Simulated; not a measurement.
Reaction (ligand exchange at a Zn–C bond): `Cl[CH2][ZnH]` + CH₃SH → `C[S][ZnH]` + `CCl`

Program: an electronic-structure code. Geometries: PBE0-D4/def2-TZVP. ΔE: electronic, gas phase. CBS: MP2 limit from def2 TZ/QZ plus the TZ coupled-cluster correction, frozen cores. This one scheme is used for every species. Scalar relativity is left out up to krypton.

```tsv
species	CCSD(T)/CBS(def2) energy (Eh)
`Cl[CH2][ZnH]`	-2277.98947
CH₃SH	-438.22835
`C[S][ZnH]`	-2216.62619
`CCl`	-499.63220
```

**Question.** Work out ΔE.

**Answer.** ΔE = (-2216.62619) + (-499.63220) − (-2277.98947) − (-438.22835) = -0.04057 Eh = -106.5 kJ/mol.

**Question.** What do rigid-rotor, harmonic-oscillator terms from PBE0-D4/def2-TZVP frequencies (298.15 K, 1 bar) make of the CCSD(T)/CBS value? (An estimate is asked.)

**Answer.** Computed: ΔZPE = +8.2 kJ/mol, ΔH = -97.9 kJ/mol, ΔS = -5 J/(mol·K), ΔG = -96.3 kJ/mol.

Largest T1 diagnostic among the species: 0.014.

Leaving LDA and LC-ωPBE aside and taking each functional with its dispersion term where it has one, the values, not all of them listed here, spread over 8.5 kJ/mol, from BHLYP-D4 to BLYP-D4. LDA lies +3.2 kJ/mol from PBE without D4. From PBE to PBE0 (25 % exact exchange), in def2-TZVPP and without D4, ΔE moves by −4.0 kJ/mol. At CCSD(T), def2-SVP lies +6.8 kJ/mol from the extrapolated value and def2-TZVPP +4.8 kJ/mol.

Wall times of runs on species here (5 to 7 atoms): CCSD(T)/def2-SVP single point (2 runs), 0.2 to 0.45 s each; LC-wPBE/def2-TZVPP single point (3 runs), 0.4 to 2.2 s each; CCSD(T)/def2-TZVPP single point (2 runs), 1.4 to 3 s each; PBE0-D4/def2-TZVP vibrational analysis (4 runs), 7.5 to 59 s each. They ran on 2 to 4 threads of Arm Neoverse V2 or Intel Xeon 6975P-C (where recorded). Some hosts were shared, and the program was a development build.
